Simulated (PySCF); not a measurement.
**MP2, SCS-MP2 and SOS-MP2 from spin components**

System: imidazole (C3H4N2), singlet, geometry from GFN2-xTB. Level: MP2/STO-3G in PySCF. Sums are taken with unrounded values, so a last digit can differ.

Here is a job for PySCF.
```python
from pyscf import gto, scf, mp

mol = gto.M(
    atom='''
C    -0.879269   -0.763397    0.048585
C    -0.962022    0.564327   -0.254218
N     0.318058    1.038099   -0.184916
C     1.103340   -0.013495    0.152381
N     0.411577   -1.105822    0.298599
H    -1.662052   -1.492458    0.102696
H    -1.792416    1.191529   -0.504419
H     0.610086    1.986625   -0.353685
H     2.164639    0.063751    0.279140
''',
    basis='sto-3g',
    charge=0,
    spin=0,
    verbose=4,
)

mf = scf.RHF(mol)
mf.kernel()

pt = mp.MP2(mf)
pt.kernel()
print('E(MP2) = %.10f' % pt.e_tot)
```

It gave an SCF energy of -221.982887 Eh, a same-spin correlation energy of -0.059175 Eh and an opposite-spin one of -0.224920 Eh.

### Question
Work out the MP2, SCS-MP2 (6/5 and 1/3) and SOS-MP2 (1.3 and 0) correlation and total energies.

### Answer
MP2: -0.224920 + (-0.059175) = -0.284095 Eh, total -222.266983 Eh, as the program printed. SCS-MP2: 1.2 × (-0.224920) + (-0.059175)/3 = -0.289629 Eh, total -222.272516 Eh. SOS-MP2: 1.3 × (-0.224920) = -0.292396 Eh, total -222.275283 Eh. Opposite spins carry 79 % of the MP2 correlation; same-spin pairs are already kept apart by exchange.
